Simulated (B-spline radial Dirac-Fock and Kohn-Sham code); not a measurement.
## Form factor and incoherent scattering function of Ac⁶⁴⁺

System: actinium as Ac⁶⁴⁺ in the configuration [Ar] 3d7.

These are calculated numbers from a radial B-spline solver; the model is configuration-average Dirac-Fock orbitals. f₀ is the Fourier transform of the spherical electron density, S the Waller-Hartree incoherent function, and s = sin θ/λ. The electron scattering factor follows from the Mott-Bethe formula f_e = 0.023934 Å⁻¹·(Z − f₀)/s².

```
s (Å⁻¹)      f₀      S  f_e (Å)
      0  25.000  0.000        –
   0.05  24.993  0.006  612.780
   0.06  24.990  0.009  425.563
   0.07  24.986  0.013  312.677
   0.09  24.977  0.021  189.177
   0.11  24.965  0.031  126.662
   0.13  24.951  0.043   90.707
   0.16  24.926  0.066   59.904
   0.19  24.896  0.093   42.501
   0.23  24.847  0.136   29.025
   0.27  24.790  0.186   21.081
   0.33  24.687  0.277   14.135
    0.4  24.542  0.405    9.642
   0.48  24.345  0.580    6.716
   0.58  24.051  0.837    4.621
    0.7  23.635  1.200    3.193
   0.84  23.067  1.690    2.236
   1.02  22.224  2.411    1.536
   1.23  21.106  3.350    1.074
   1.48  19.642  4.556    0.758
   1.79  17.721  6.103    0.532
   2.15  15.488  7.864    0.381
    2.6  12.908  9.888    0.269
```

f₀ starts at the number of electrons, 25. The sum of ⟨r²⟩ over the electrons is 0.3930 bohr². For an ion f_e diverges as s goes to zero, because of the net charge.
